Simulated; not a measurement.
Reactions of CH6F2N2Si, SMILES `NC(F)(F)N[SiH3]`.

Isolated molecules relaxed with PBE0-D4/def2-TZVP; ΔE leaves out vibrations. CCSD(T)/CBS adds triple-zeta CCSD(T) − MP2 to the extrapolated MP2 energy (def2 sets, frozen cores). This one scheme is used for every species. For Br, Ge, Sc outer-core shells are correlated without core-valence functions, which leaves a few kJ/mol of doubt a bond. Scalar relativity is left out up to krypton. Each species was taken in one conformer, which may not be the lowest. Close contacts that the SMILES don't draw, and that count in the energies: Br···B 2.32 Å in `BCBr`.

Task: Order these by ΔE at CCSD(T)/CBS, lowest first. (Estimate.)
A. `NC(F)(F)N[SiH3]` + `S[CH2][GeH3]` → `[SiH3]S[CH2][GeH3]` + `NC(N)(F)F`
B. `NC(F)(F)N[SiH3]` + `OB(S)S` → `[SiH3]OB(S)S` + `NC(N)(F)F`
C. `NC(F)(F)N[SiH3]` + `BCBr` → `BC([SiH3])Br` + `NC(N)(F)F`
D. `NC(F)(F)N[SiH3]` + `[NH2][Sc]([OH])[O][SiH3]` → `[NH2][Sc]([O][SiH3])[O][SiH3]` + `NC(N)(F)F`
E. `NC(F)(F)N[SiH3]` + H₂O → `NC(O)(F)F` + `N[SiH3]`
F. `NC(F)(F)N[SiH3]` + GeH₄ → `N[C](F)(F)[GeH3]` + `N[SiH3]`

Result: D (-68.2 kJ/mol), B (-44.7 kJ/mol), A (-11.4 kJ/mol), E (+15.8 kJ/mol), F (+38.6 kJ/mol), C (+51.2 kJ/mol).

Largest T1 diagnostic: 0.015, for `[NH2][Sc]([OH])[O][SiH3]`.

Wall times of runs on species here: PBE0-D4/def2-TZVP vibrational analysis (10 runs), 0.8 s to 3.5 min each. They ran on 2 to 4 threads of various AMD EPYC and Arm Neoverse processors (where recorded), plus one NVIDIA H100 GPU for 2 of the runs. Some shared hosts and GPUs; development build.
